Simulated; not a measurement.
Relaxation of [HgCl]+ (multiplicity 1; pre-relaxed with r2SCANh/def2-TZVP with def2 ECPs). Method: frozen-core MP2/def2-TZVP with def2 ECPs, restricted.

Input:
```yaml
crystal:
  periodic: [false, false, false]
  atoms:
    - { symbol: Hg, position_ang: [-0.63353, -0.666675, -0.635023] }
    - { symbol: Cl, position_ang: [0.63353, 0.666675, 0.635023] }
basis:
  gaussian: { orbitals: def2-TZVP }
correlation:
  method: mp2
scf:
  omitted_lower_state_checks: [cluster_reference, increment]
total_charge: 1
magnetization:
  spin_polarized: false
relax:
  f_tol: 0.004
  max_steps: 150
  escape_saddle: false
```

Output:

```
[...]
these checks for a lower state are left out or cut short: cluster_reference, increment
integrals: 0.03 GiB planned
651 factors; integrals over basis functions are off by at most 5.1e-4 eV
mean field: 0.16 GiB planned
mean field evaluation 1: about -16641.3887 eV, gradient 4.2e1 eV
mean field evaluation 2: about -16641.6252 eV, gradient 4.2e1 eV
mean field evaluation 4: about -16646.0854 eV, gradient 2.6e0 eV
mean field evaluation 8: about -16646.1342 eV, gradient 3.1e-1 eV
mean field evaluation 16: about -16629.6228 eV, gradient 5.1e1 eV
mean field -16646.13472108 eV, -611.7341678442 hartree, gradient 6.9e-6 eV, S^2 0.000000; 1 other end points of the search recorded, 0 dependent functions left out
5 core orbitals not correlated
reference -16646.13472108 eV, -611.7341678442 hartree; 13, 13 occupied and 62, 62 virtual orbitals, 651 factors
densities: 0.12 GiB planned
second order -16.02024087 eV of doubles, -0.00000000 eV of singles
the calculation of the forces begins
relax step   1: F+E_penalty+E_count = -16662.15496194 eV  Δ(F+E_penalty+E_count) = +0.000e0 eV  max|allowed force component| = 1.923e-1 eV/Å  Δτ_max = 0.0000 Å  (77 SCF iters, accepted)
these checks for a lower state are left out or cut short: starts, cluster_reference, orbital_swaps, neighbouring_geometries, increment
integrals: 0.03 GiB planned
651 factors; integrals over basis functions are off by at most 5.0e-4 eV
mean field: 0.16 GiB planned
mean field evaluation 32: about -16646.1208 eV, gradient 2.7e-6 eV
mean field -16646.12075810 eV, -611.7336547144 hartree, gradient 2.6e-6 eV, S^2 0.000000; 0 other end points of the search recorded, 0 dependent functions left out
5 core orbitals not correlated
reference -16646.12075810 eV, -611.7336547144 hartree; 13, 13 occupied and 62, 62 virtual orbitals, 651 factors
densities: 0.12 GiB planned
second order -16.03739201 eV of doubles, -0.00000000 eV of singles
the calculation of the forces begins
relax step   2: F+E_penalty+E_count = -16662.15815011 eV  Δ(F+E_penalty+E_count) = -3.188e-3 eV  max|allowed force component| = 5.014e-3 eV/Å  Δτ_max = 0.0100 Å  (65 SCF iters, accepted)
these checks for a lower state are left out or cut short: starts, cluster_reference, orbital_swaps, neighbouring_geometries, increment
integrals: 0.03 GiB planned
651 factors; integrals over basis functions are off by at most 5.0e-4 eV
mean field: 0.16 GiB planned
mean field -16646.12120243 eV, -611.7336710433 hartree, gradient 2.6e-6 eV, S^2 0.000000; 0 other end points of the search recorded, 0 dependent functions left out
5 core orbitals not correlated
reference -16646.12120243 eV, -611.7336710433 hartree; 13, 13 occupied and 62, 62 virtual orbitals, 651 factors
densities: 0.12 GiB planned
second order -16.03694971 eV of doubles, -0.00000000 eV of singles
the calculation of the forces begins
relax step   3: F+E_penalty+E_count = -16662.15815215 eV  Δ(F+E_penalty+E_count) = -2.034e-6 eV  max|allowed force component| = 1.096e-4 eV/Å  Δτ_max = 0.0002 Å  (66 SCF iters, accepted)
these checks for a lower state are left out or cut short: cluster_reference, increment
integrals: 0.03 GiB planned
651 factors; integrals over basis functions are off by at most 5.0e-4 eV
mean field: 0.16 GiB planned
mean field evaluation 64: about -16644.0321 eV, gradient 3.2e1 eV
mean field -16646.12120243 eV, -611.7336710433 hartree, gradient 2.6e-6 eV, S^2 0.000000; 2 other end points of the search recorded, 0 dependent functions left out
5 core orbitals not correlated
reference -16646.12120243 eV, -611.7336710433 hartree; 13, 13 occupied and 62, 62 virtual orbitals, 651 factors
densities: 0.12 GiB planned
second order -16.03694971 eV of doubles, -0.00000000 eV of singles
the calculation of the forces begins
Total energy: -16662.15815215 eV, -612.3230180749 hartree
Atom 0 at    -0.628011    -0.660867    -0.629491 Å, force     0.000104     0.000110     0.000104 eV/Å
Atom 1 at     0.628011     0.660867     0.629491 Å, force    -0.000104    -0.000110    -0.000104 eV/Å
Dipole moment:    -0.282288    -0.297057    -0.282954 e Å
Checks for a lower state left out: cluster_reference, increment
```

Vibrations at the relaxed geometry, end of the output:

```
integrals: 0.03 GiB planned
651 factors; integrals over basis functions are off by at most 5.0e-4 eV
mean field: 0.16 GiB planned
mean field -16646.11889589 eV, -611.7335862792 hartree, gradient 2.6e-6 eV, S^2 0.000000; 0 other end points of the search recorded, 0 dependent functions left out
5 core orbitals not correlated
reference -16646.11889589 eV, -611.7335862792 hartree; 13, 13 occupied and 62, 62 virtual orbitals, 651 factors
densities: 0.12 GiB planned
second order -16.03919388 eV of doubles, -0.00000000 eV of singles
the calculation of the forces begins
Total energy: -16662.15814365 eV, -612.3230177626 hartree
Atom 0 at    -0.628011    -0.660867    -0.629491 Å, force     0.000097     0.000102     0.000098 eV/Å
Atom 1 at     0.628011     0.660867     0.629491 Å, force    -0.000097    -0.000102    -0.000098 eV/Å
Dipole moment:    -0.282289    -0.297057    -0.282954 e Å
Vibrations: 395.61 cm⁻¹, zero-point energy 0.024525 eV
Checks for a lower state left out: cluster_reference, increment
```

Outcome: the intended bonds are there; minimum. Spin–orbit coupling is left out, which matters for heavy atoms. No other multiplicity that converged ends lower. Bonds are judged by distance (1.2 times the sum of covalent radii, 1.32 for bridging hydrogen, 1.5 where pieces are held stiffly; atoms across a flat four-ring of two O, N, S or halogen bridges, and doubly bridged s-block atoms, are not joined).
